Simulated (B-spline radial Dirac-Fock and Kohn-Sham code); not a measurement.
# Relativistic shifts of the levels of Ra⁷¹⁺

System: Ra⁷¹⁺ in the configuration [Ne] 3s2 3p5.

Both columns are ΔSCF binding energies of the configuration average from an atomic code on a B-spline grid: non-relativistic Hartree-Fock with a point nucleus, and Dirac-Fock with a finite nucleus and the Coulomb interaction alone, averaged over the two j levels with weights 2j+1.

```
shell  Hartree-Fock (eV)  Dirac-Fock (eV)  shift (eV)  shift (%)
   1s            98141.2         110741.2   +12600.00     +12.84
   2s            21682.5          25290.8    +3608.23     +16.64
   3s             8890.0          10000.0    +1110.01     +12.49
   3p             8682.5           9176.2     +493.67      +5.69
```

Relativity binds 1s, 2s, 3s, 3p more strongly, among those listed most of all 2s in relative terms.

Values without a named source are computed, but for edge energies of neutral atoms, which are taken from tables.
